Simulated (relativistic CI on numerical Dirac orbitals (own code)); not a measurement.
**Line list: Forbidden lines, Ds63+**

Method of calculation: Dirac-Coulomb-Breit CI, KLI orbitals optimised for each configuration, model QED, unscaled Slater integrals (own radial code, finite nucleus).

CI space (outside the closed core [Ar] 3d10): 4s2 4p6 4d10 4f, 4s2 4p6 4d9 4f2, 4s2 4p5 4d10 4f2, 4s2 4p6 4d10 5s, 4s2 4p6 4d10 5p, 4s 4p6 4d10 4f2, 4s2 4p6 4d9 4f 5s, 4s2 4p6 4d10 5d, 4s2 4p6 4d9 4f 5p, 4s2 4p6 4d10 5f, 4s2 4p6 4d10 5g, 4s2 4p5 4d10 4f 5s, 4s2 4p6 4d10 6s, 4s2 4p6 4d9 4f 5f, 4s2 4p6 4d10 6p, 4s2 4p6 4d10 6d, 4s2 4p6 4d10 6f, 4s 4p6 4d10 5s2, 4s2 4p6 4d10 7s, 4s2 4p6 4d10 7p, 4s 4p6 4d10 4f 5p, 4s2 4p6 4d10 8s, 4s 4p6 4d10 5s 5d, 4p6 4d10 4f3, 4p6 4d9 4f4, 4p5 4d10 4f4, 4p6 4d9 4f3 5s. Double excitations out of closed p, d and f shells are left out; levels of such configurations are missing from the list, as are those of other unlisted configurations, and high levels can miss mixing partners. These lack a partner that the ground configuration has and come out too high: 4s2 4p6 4d9 4f 5p, 4s2 4p5 4d10 4f 5s, 4s2 4p6 4d9 4f 5f.

```csv
λ vac (nm),Lower,Upper,Type,A (s⁻¹),log gf
2.8839,4s2 4p6 4d10 4f 2F°_5/2 [1],4s2 4p6 4d9 4f2 4D_1/2 [30],M2,6.27e+05,-6.81
2.8848,4s2 4p6 4d10 4f 2F°_7/2 [2],4s2 4p6 4d9 4f2 2H_11/2 [53],M2,2.36e+05,-6.45
2.9161,4s2 4p6 4d10 4f 2F°_7/2 [2],4s2 4p6 4d9 4f2 2H_11/2 [50],M2,2.36e+05,-6.44
8.9527,4s2 4p6 4d9 4f2 4D_3/2 [11],4s2 4p6 4d9 4f2 2P_1/2 [69],M1,9.18e+06,-4.66
9.1743,4s2 4p6 4d9 4f2 4P_1/2 [12],4s2 4p6 4d9 4f2 2P_1/2 [69],M1,1.02e+07,-4.59
9.3762,4s2 4p6 4d9 4f2 2K_13/2 [6],4s2 4p6 4d9 4f2 4K_11/2 [65],M1,1.50e+07,-3.62
9.7449,4s2 4p6 4d9 4f2 4I_11/2 [9],4s2 4p6 4d9 4f2 4K_11/2 [65],M1,3.47e+06,-4.23
19.874,4s2 4p6 4d9 4f2 2K_13/2 [6],4s2 4p6 4d9 4f2 2I_13/2 [38],M1,3.15e+04,-5.58
20.507,4s2 4p6 4d9 4f2 4H_9/2 [7],4s2 4p6 4d9 4f2 2H_11/2 [39],M1,4.90e+04,-5.43
20.847,4s2 4p6 4d9 4f2 4H_11/2 [19],4s2 4p6 4d9 4f2 4H_13/2 [56],M1,6.79e+04,-5.21
22.817,4s2 4p6 4d9 4f2 4I_13/2 [25],4s2 4p6 4d9 4f2 4H_13/2 [56],M1,1.35e+05,-4.83
23.407,4s2 4p6 4d9 4f2 4F_9/2 [17],4s2 4p6 4d9 4f2 2H_11/2 [53],M1,7.41e+04,-5.14
23.852,4s2 4p6 4d9 4f2 4K_15/2 [16],4s2 4p6 4d9 4f2 4I_15/2 [52],M1,7.04e+04,-5.02
23.983,4s2 4p6 4d9 4f2 4P_1/2 [12],4s2 4p6 4d9 4f2 2P_1/2 [41],M1,4.25e+05,-5.13
24.535,4s2 4p6 4d9 4f2 4H_9/2 [7],4s2 4p6 4d9 4f2 4H_11/2 [32],M1,9.43e+04,-4.99
25.643,4s2 4p6 4d9 4f2 4F_9/2 [17],4s2 4p6 4d9 4f2 2H_11/2 [50],M1,2.16e+05,-4.59
26.098,4s2 4p6 4d9 4f2 4K_15/2 [16],4s2 4p6 4d9 4f2 4H_13/2 [49],M1,7.01e+04,-5.00
26.177,4s2 4p6 4d9 4f2 4H_11/2 [32],4s2 4p6 4d9 4f2 4H_13/2 [56],M1,5.52e+05,-4.10
26.273,4s2 4p6 4d9 4f2 4H_13/2 [21],4s2 4p6 4d9 4f2 4I_15/2 [52],M1,1.61e+05,-4.57
26.281,4s2 4p6 4d9 4f2 2K_13/2 [6],4s2 4p6 4d9 4f2 2H_11/2 [26],M1,7.01e+04,-5.06
26.742,4s2 4p6 4d9 4f2 2K_13/2 [6],4s2 4p6 4d9 4f2 4I_13/2 [25],M1,2.16e+05,-4.49
27.172,4s2 4p6 4d9 4f2 4H_11/2 [19],4s2 4p6 4d9 4f2 2H_11/2 [50],M1,2.27e+05,-4.52
27.942,4s2 4p6 4d9 4f2 4H_9/2 [7],4s2 4p6 4d9 4f2 2H_11/2 [26],M1,7.56e+04,-4.97
27.971,4s2 4p6 4d9 4f2 4H_11/2 [19],4s2 4p6 4d9 4f2 4H_13/2 [49],M1,2.95e+05,-4.31
27.987,4s2 4p6 4d9 4f2 2H_11/2 [26],4s2 4p6 4d9 4f2 2H_11/2 [53],M1,1.44e+05,-4.69
28.134,4s2 4p6 4d9 4f2 4G_9/2 [28],4s2 4p6 4d9 4f2 2H_11/2 [53],M1,4.43e+05,-4.20
28.164,4s2 4p6 4d9 4f2 4H_13/2 [21],4s2 4p6 4d9 4f2 2H_11/2 [50],M1,1.04e+05,-4.83
28.396,4s2 4p6 4d9 4f2 4I_13/2 [25],4s2 4p6 4d9 4f2 4I_15/2 [52],M1,5.26e+05,-3.99
28.945,4s2 4p6 4d9 4f2 2K_13/2 [6],4s2 4p6 4d9 4f2 4H_13/2 [21],M1,7.35e+04,-4.89
29.023,4s2 4p6 4d9 4f2 4H_13/2 [21],4s2 4p6 4d9 4f2 4H_13/2 [49],M1,2.96e+05,-4.28
29.272,4s2 4p6 4d10 4f 2F°_5/2 [1],4s2 4p6 4d10 4f 2F°_7/2 [2],M1,4.56e+05,-4.33
29.399,4s2 4p6 4d9 4f2 4I_11/2 [9],4s2 4p6 4d9 4f2 2H_11/2 [26],M1,2.84e+05,-4.35
29.482,4s2 4p6 4d9 4f2 4K_15/2 [16],4s2 4p6 4d9 4f2 4K_17/2 [45],M1,6.58e+05,-3.81
29.794,4s2 4p6 4d9 4f2 2H_9/2 [22],4s2 4p6 4d9 4f2 2H_11/2 [50],M1,2.82e+05,-4.35
29.977,4s2 4p6 4d9 4f2 4I_11/2 [9],4s2 4p6 4d9 4f2 4I_13/2 [25],M1,4.51e+05,-4.07
30.590,4s2 4p6 4d9 4f2 4F_5/2 [3],4s2 4p6 4d9 4f2 4F_7/2 [15],M1,4.47e+05,-4.30
31.245,4s2 4p6 4d9 4f2 2H_11/2 [26],4s2 4p6 4d9 4f2 2H_11/2 [50],M1,1.06e+05,-4.73
31.451,4s2 4p6 4d9 4f2 2H_9/2 [13],4s2 4p6 4d9 4f2 4H_11/2 [32],M1,4.92e+05,-4.06
32.269,4s2 4p6 4d9 4f2 4H_9/2 [7],4s2 4p6 4d9 4f2 4H_11/2 [19],M1,4.19e+05,-4.11
32.306,4s2 4p6 4d9 4f2 2H_11/2 [26],4s2 4p6 4d9 4f2 4H_13/2 [49],M1,1.23e+05,-4.57
32.358,4s2 4p6 4d9 4f2 2I_13/2 [38],4s2 4p6 4d9 4f2 4H_13/2 [56],M1,1.71e+05,-4.42
32.588,4s2 4p6 4d9 4f2 2K_13/2 [6],4s2 4p6 4d9 4f2 4K_15/2 [16],M1,6.13e+05,-3.81
32.773,4s2 4p6 4d9 4f2 4I_11/2 [9],4s2 4p6 4d9 4f2 4H_13/2 [21],M1,2.06e+05,-4.33
36.051,4s2 4p6 4d9 4f2 2L_17/2 [23],4s2 4p6 4d9 4f2 4K_17/2 [45],M1,1.20e+05,-4.37
41.790,4s2 4p6 4d9 4f2 2K_15/2 [36],4s2 4p6 4d9 4f2 4I_15/2 [52],M1,8.63e+04,-4.44
```

Terms are leading LS components. Brackets give the number of a level in order of energy, since labels repeat. The list gives strong lines, with weight on those to low levels, among the lowest 400 of 3043 levels, so that lines to higher ones, which can be the strongest, are missing. Levels whose partners in the same complex of configurations lie outside the list can be far off, and so can their lines. Rates are taken at the computed energies, electric ones in the length gauge.

At this charge energies of transitions that change n are usually good to better than 1 %, and those within a shell (Δn = 0) to a few per cent.

LS names give the leading component of a level, which can be under half, so a name can repeat, a term be missing and a line seem to break the LS rules.

Timing: the calculation behind this took 4 s (wall time) on one thread of Intel Xeon 6975P-C (Granite Rapids). The host was shared with other jobs, which can slow a run.
